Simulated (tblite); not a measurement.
Task: Write Cartesian coordinates for `C1[Si@H](N([SiH2]1)[SiH3])N[SiH3]` as optimised with GFN2-xTB.

Result: 
```
atom  x, y, z in Å
Si1   -2.5919    1.2128    0.6080
N2    -1.8001   -0.2898    0.2769
Si3   -0.3801   -0.4944   -0.6845
C4     0.4033   -2.2288   -0.5683
Si5    1.9390   -1.4207    0.2209
N6     1.1109    0.1142    0.0273
Si7    1.5487    1.7048    0.5308
H8    -1.7978    2.1188    1.4447
H9    -2.8645    1.8324   -0.6864
H10   -3.8278    0.8394    1.3029
H11   -1.9492   -1.0084    0.9667
H12   -0.6395    0.0976   -1.9941
H13   -0.1212   -2.9462    0.0548
H14    0.5799   -2.7056   -1.5262
H15    2.1927   -1.7514    1.6253
H16    3.1701   -1.4718   -0.5670
H17    0.7750    2.6508   -0.2757
H18    1.2531    1.8961    1.9591
H19    2.9895    1.8594    0.3077
```

Any rigid rotation of these coordinates is as good. Atoms count from 1 in this order. Of the pairs four or more bonds apart, Si1···Si7 is among the closest relative to their van der Waals radii: 4.17 Å, 99 % of the sum of Bondi's values. N2 (nitrogen bridging silicon atoms) has angles 125.8°, 114.9° and 114.7°, sum 355.5°, 0.17 Å off the plane of its three neighbours. The 4-membered ring Si3–C4–Si5–N6 has internal angles of 86.7° to 98.2° (sum 360°, against 360° for a flat polygon); it is planar, 0.01 Å rms from its mean plane, widest ring torsion 1°. Si5 (SiH2 silicon) has angles from 86.8° to 116.1°.

Bonds between heavy atoms (Å): Si1–N2 1.730, N2–Si3 1.727, Si3–C4 1.907, C4–Si5 1.906, Si5–N6 1.755, N6–Si7 1.725, Si3–N6 1.761.

Structure optimised with GFN2-xTB, isolated species.

Point group: C1 (no symmetry element, even within 0.4 Å). Its GFN2-xTB frequencies are all real (lowest 31 cm⁻¹). The numbers are those of one conformer (Si1–N2–Si3–C4 169°). 3 starts were optimised and ended at 0.00, 0.11 and 0.74 kcal/mol (GFN2-xTB); the lowest of these is shown.

All values are computed, not measured.

Wall times with 19 atoms in the input: GFN2-xTB harmonic vibrations run, 0.93 s; GFN2-xTB geometry optimisation, 1.8 s. They ran on one thread of Arm Neoverse V2. This isn't a like-for-like benchmark. The hosts were shared, so the times are rough.
